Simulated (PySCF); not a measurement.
Compound: CH₉NSi₃.
SMILES: `[SiH3][Si@H]1CN[SiH2]1`

The closed-shell ground state was solved at several levels (PySCF, density fitting, gas phase, non-relativistic). Geometry: PBE0-D3(BJ)/def2-SVP; no solvent, vibrations or thermal averaging.

```csv
level,basis functions,HOMO (eV),LUMO (eV),gap (eV),dipole (D)
LC-wPBE/pcSseg-1,151,-9.41,1.74,11.15,0.77
PBE0/cc-pVTZ,288,-6.72,-0.35,6.37,1.07
OPBE/pcSseg-1,151,-5.37,-1.04,4.33,0.97
PBE/pcSseg-1,151,-5.36,-1.17,4.19,0.98
BP86/pcSseg-1,151,-5.47,-1.24,4.23,0.98
PBE0/6-31G,75,-6.30,-0.16,6.14,0.77
"PBE0/6-311+G(2d,p)",213,-6.75,-0.50,6.25,0.98
PBE0/IGLO-III,292,-6.75,-0.36,6.39,1.02
CAM-B3LYP/pcSseg-1,151,-8.03,0.71,8.74,0.78
BHandHLYP/pcSseg-1,151,-7.92,0.57,8.49,0.75
PBE0/def2-SVP,127,-6.63,-0.17,6.46,1.04
PBE0/pcSseg-2,327,-6.77,-0.47,6.30,0.93
```

(1) What might KT2/pcSseg-1 (151 basis functions) give for the same quantities?

(2) Over all these levels, which gives the widest orbital gap and which the narrowest?

(3) How much does the basis alone move the frontier levels among the 6 PBE0 rows?

(4) How far do the dipole and the HOMO energy spread over the levels?

## Answers

(1) HOMO -5.44 eV, LUMO -1.27 eV, gap 4.17 eV, dipole 0.89 D.

(2) LC-wPBE/pcSseg-1 (range-separated hybrid) has the widest, 11.15 eV, and KT2/pcSseg-1 (GGA) the narrowest, 4.17 eV. The two share the basis. From the narrowest to the widest the HOMO moves by -3.97 eV and the LUMO by +3.01 eV.

(3) The HOMO by 0.47 eV and the LUMO by 0.34 eV. By rising basis size (HOMO, LUMO in eV): 6-31G -6.30, -0.16; def2-SVP -6.63, -0.17; 6-311+G(2d,p) -6.75, -0.50; cc-pVTZ -6.72, -0.35; IGLO-III -6.75, -0.36; pcSseg-2 -6.77, -0.47.

(4) The dipole runs from 0.75 to 1.07 D (mean 0.92 D) and the HOMO from -9.41 to -5.36 eV.

Time and hardware: 13 timed runs behind this (inputs of 14 atoms) took 7.3 to 58 s of wall time each (median 20 s), on one thread of Arm Neoverse V1. Among them: PBE0/6-31G NMR shielding, 7.3 s; BHandHLYP/pcSseg-1 NMR shielding, 13 s; BP86/pcSseg-1 NMR shielding, 20 s; KT2/pcSseg-1 NMR shielding, 21 s; PBE0/IGLO-III NMR shielding, 41 s; PBE0/pcSseg-2 NMR shielding, 58 s. Each time covers all that its run computed. The hosts were shared, so the times are rough.
